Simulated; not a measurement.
C2H2FSi, SMILES `[C]#C[SiH2]F` radical. The species carries charge 0 and has multiplicity 2.

```tsv
atom	x (Å)	y (Å)	z (Å)
C1	0.462	-0.735	-2.316
C2	0.242	-0.380	-1.178
Si3	-0.131	0.191	0.511
F4	0.799	-0.596	1.538
H5	-1.541	-0.113	0.828
H6	0.170	1.633	0.616
```

Task: List the harmonic frequencies (cm⁻¹, unscaled) at PBE0-D4/def2-TZVP. (Best estimate.)

Result: The calculation gave: 132, 166, 325, 639, 642, 730, 877, 923, 959, 2165, 2269, 2274.

Task: Is this a minimum?

Result: Yes, all 12 modes are real.

Task: Give the ideal-gas thermochemistry at 298.15 K and 1 bar (rigid rotor, harmonic oscillator; point group Cs, symmetry number 1).

Result: Zero-point energy 72.4 kJ/mol; H(298) − E = 88.1 kJ/mol; entropy 305.8 J/(mol·K), of which translation 162.4, rotation 103.7, vibration 33.9, electronic 5.8; G(298) − E = -3.1 kJ/mol.

Task: Rotational constants (cm⁻¹)?

Result: 0.6356, 0.1215, 0.1059.

Wall times of runs on this molecule (6 atoms): PBE0-D4/def2-TZVP relaxation, 25 s; PBE0-D4/def2-TZVP vibrational analysis, 63 s. They ran on 2 threads of AMD EPYC 7R13. The hosts were shared, so the times are rough. The program was a development build.
